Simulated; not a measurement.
CH8OSi3 can be A, `O=C[SiH]([SiH3])[SiH3]`, or B, `[SiH3][SiH]1OC[SiH2]1`.

Isolated molecules relaxed with PBE0-D4/def2-TZVP; ΔE leaves out vibrations. CCSD(T)/CBS adds triple-zeta CCSD(T) − MP2 to the extrapolated MP2 energy (def2 sets, frozen cores). Functionals use def2-TZVPP. B3LYP here is the variant with VWN-RPA as its local correlation; programs differ in this. Each species was taken in one conformer, which may not be the lowest.

A:

```xyz
13

O     2.2484   -0.5645   -1.2842
C     1.4704   -1.2652   -0.6890
Si   -0.2559   -0.6243   -0.1067
Si    0.0141    0.1591    2.0846
Si   -0.9465    1.0741   -1.5570
H     1.7558   -2.3158   -0.4410
H    -1.1979   -1.7815   -0.0911
H     0.5486   -0.9183    2.9600
H    -1.2963    0.6120    2.6221
H     0.9637    1.3021    2.0837
H    -0.9332    0.5911   -2.9622
H    -0.0416    2.2434   -1.4212
H    -2.3296    1.4879   -1.1981
```

B:

```xyz
13

Si   -1.394    1.711   -1.094
Si    0.279    0.090   -0.852
O    -0.328   -1.426   -0.456
C     0.256   -1.791    0.814
Si    1.333   -0.239    1.196
H    -0.746    3.030   -1.338
H    -2.205    1.801    0.150
H    -2.298    1.406   -2.236
H     1.106    0.050   -2.095
H     0.833   -2.714    0.699
H    -0.538   -1.977    1.543
H     2.797   -0.485    1.282
H     0.905    0.543    2.387
```

Question: Which isomer does CCSD(T)/CBS put lower? Give the gap. (Estimate.)

Answer: The calculation gave: B, by 20.0 kcal/mol.

Question: Give E(B) − E(A) in kcal/mol with CCSD/def2-TZVPP, PBE0-D4, CCSD(T)/def2-TZVPP, MP2/def2-TZVPP, B3LYP-D4, PBE-D4, ωB97M-V. (Estimate.)

Answer: the program gave: CCSD/def2-TZVPP -19.0, PBE0-D4 -20.5, CCSD(T)/def2-TZVPP -18.6, MP2/def2-TZVPP -21.2, B3LYP-D4 -17.0, PBE-D4 -17.5, ωB97M-V -20.4. None reverses the order clearly.

Largest T1 diagnostic: 0.016.

In def2-TZVPP, CCSD(T) changes the Hartree–Fock value by −2.8 kcal/mol (the triples alone add +0.4 kcal/mol) and MP2 changes it by −5.4 kcal/mol. From PBE to PBE0 (25 % exact exchange), in def2-TZVPP and without D4, E(B) − E(A) moves by −3.1 kcal/mol.

Wall times of runs on species here (13 atoms): PBE-D4/def2-TZVPP single point (2 runs), 3.7 to 3.8 s each; PBE0-D4/def2-TZVPP single point (2 runs), 4.8 to 4.9 s each; B3LYP-D4/def2-TZVPP single point (2 runs), 7.5 to 8 s each; wB97M-V/def2-TZVPP single point (2 runs), 18 s each; PBE0-D4/def2-TZVP vibrational analysis, 2.5 min; CCSD(T)/def2-TZVPP single point (2 runs), 4.7 min each. They ran on 4 threads of Arm Neoverse V1 (where recorded). Some hosts were shared with other jobs. The program was a development build.
